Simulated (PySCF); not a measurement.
Start geometry of `COB(O)C#N` from GFN2-xTB (Å):
```
atom  x, y, z in Å
C1     1.6868   -0.3264   -0.0723
O2     0.5740    0.5873    0.0404
B3    -0.7205    0.2034    0.0635
O4    -1.0304   -1.0991   -0.0126
C5    -1.7600    1.3285    0.2057
N6    -2.5835    2.1311    0.3238
H7     2.4440    0.0120    0.6318
H8     2.0795   -0.2328   -1.0967
H9     1.3605   -1.3219    0.1519
H10   -1.9999   -1.3028    0.0377
```

Task: What comes out of this run: PySCF 2.14.0, PBE0-D3(BJ)/def2-SVP geometry optimisation, gas phase?

Result: 
```
atom  x, y, z in Å
C1     1.6563   -0.3961    0.0180
O2     0.6277    0.5684    0.0239
B3    -0.6711    0.2434    0.0304
O4    -1.1002   -1.0411    0.0337
C5    -1.7080    1.4147    0.0360
N6    -2.5207    2.2404    0.0402
H7     2.3547   -0.1709    0.8371
H8     2.2047   -0.3327   -0.9339
H9     1.2649   -1.4163    0.1419
H10   -2.0574   -1.1334    0.0448
```

The energy falls by 9.7 kJ/mol over 13 energy and gradient evaluations, the largest force component goes from 0.0366 to 3.2e-04 Eh/bohr, and the atoms move by 0.083 Å rms after alignment. The bond that changes most is C1–O2 (methoxy carbon to boron-bound oxygen), which shortens by 0.034 Å. Bonds longer at the end by more than 0.005 Å: 4 of 9; shorter: 3. Among the angles that change most is O4–B3–C5, from 124.0° to 120.0°. Rotational constants go from 8100, 2237, 1773 to 8143, 2228, 1769 MHz. The orientation of the end geometry is arbitrary; only internal coordinates are fixed.

The run used 104 basis functions and 92 SCF cycles in all.

Not checked by PBE0-D3(BJ)/def2-SVP frequencies. The numbers are those of one conformer.

Cost: the PBE0-D3(BJ)/def2-SVP geometry optimisation behind this (10 atoms in its input) took 33 s of wall time on one thread of Arm Neoverse V2, with a peak memory of 0.48 GiB. The host was shared, so the time is rough.
